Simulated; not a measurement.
# A rate constant, worked out

An elementary step of CH5BFNS, singlet (CH₅BFNS ([CH3][NH][B]([F])[SH]) → CH₃BFN ([CH3][N][B][F]) + H₂S; B–S, N–H broken or loosened, S–H formed or tightened). The start structure is the reactant molecule, and the electronic barrier above it is 2.986 eV by CCSD(T) at an estimated basis limit (MP2 extrapolated from triple and quadruple zeta, plus CCSD(T) − MP2 in triple zeta). Basis: def2-TZVPP and def2-QZVPP; cores frozen in the correlated methods. Extrapolation: Hartree–Fock as exp(−7.88 √X), correlation as X^−2.97. Harmonic wavenumbers at PBE0-D4/def2-TZVP, in cm⁻¹:

Start: 122, 130, 199, 233, 306, 424, 570, 583, 711, 804, 1053, 1109, 1148, 1218, 1389, 1464, 1492, 1496, 1572, 2733, 3038, 3090, 3155, 3651.

Saddle: 490i, 118, 167, 187, 273, 299, 365, 500, 616, 691, 873, 1109, 1130, 1137, 1175, 1438, 1486, 1493, 1700, 2221, 2682, 2995, 3055, 3065.

Task: Work out the transition-state-theory rate constant at 400 K from these numbers alone (harmonic vibrations; rotation, path degeneracy and anharmonicity left out), and the Wigner tunnelling factor. Use 1 cm⁻¹ = 1.2398 × 10⁻⁴ eV and k_B = 8.617 × 10⁻⁵ eV/K.

Result: Zero-point energies, half the sums: start 31690/2 cm⁻¹ = 1.9645 eV; saddle, real modes only, 28775/2 cm⁻¹ = 1.7838 eV.
Barrier with zero-point energy: 2.986 + 1.7838 − 1.9645 = 2.8053 eV.
k_BT = 0.03447 eV, so the barrier is 81.39 k_BT.
Vibrational partition functions from the zero-point level, ln q = −Σ ln(1 − exp(−hν/k_BT)): start 4.409, saddle 4.284.
k = (k_BT/h) exp(ln q‡ − ln q) exp(−E0/k_BT), with log₁₀(k_BT/h in s⁻¹) = 12.92: log₁₀ k = 12.92 + (-0.125 − 81.39)/2.3026 = -22.48, so k ≈ 3 × 10^(-23) s⁻¹.
Wigner factor: 1 + (hν‡/k_BT)²/24 = 1 + (1.76)²/24 = 1.13. A change of 1 kcal/mol (0.043 eV) in the barrier would change k by a factor of 3.5 at this temperature.

T1 diagnostic: at most 0.014.

Labels in which every atom is bracketed show which atoms are joined, not bond orders.

For scale, one of the runs: CCSD(T)/def2-TZVPP, 236 basis functions, launched by `dft run in.yaml --threads 4 --pin off --events-out ev --progress --plain --max-ram 9574MiB`. Hardware: 4 CPU threads of an Arm Neoverse V1, shared host. Wall time 110 s; peak host memory 4.5 GiB.
